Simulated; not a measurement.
Harmonic frequencies (cm⁻¹) at PBE0-D4/def2-TZVP from the program: 60, 96, 134, 141, 180, 248, 266, 486, 564, 584, 669, 687, 732, 752, 818, 822, 883, 895, 929, 935, 945, 951, 1049, 1194, 1275, 1315, 1450, 1451, 1634, 2198, 2207, 2214, 2215, 2227, 3051, 3103, 3114, 3136, 3140.

Each molecule was computed in one conformer, which needn't be the lowest.

Q: Which molecule is it?
A. `C=C([SiH3])C[SiH3]`
B. `[SiH3]CC1C[SiH2]1`
C. `C=C(C)[SiH2][SiH3]`
D. `C[SiH2]/C=C/[SiH3]`

A: D.

Wall-clock times of runs on species here: PBE0-D4/def2-TZVP vibrational analysis (4 runs), 2.7 to 6 min each. They ran on 4 threads of various Arm Neoverse and Intel Xeon processors. Shared hosts; development build.
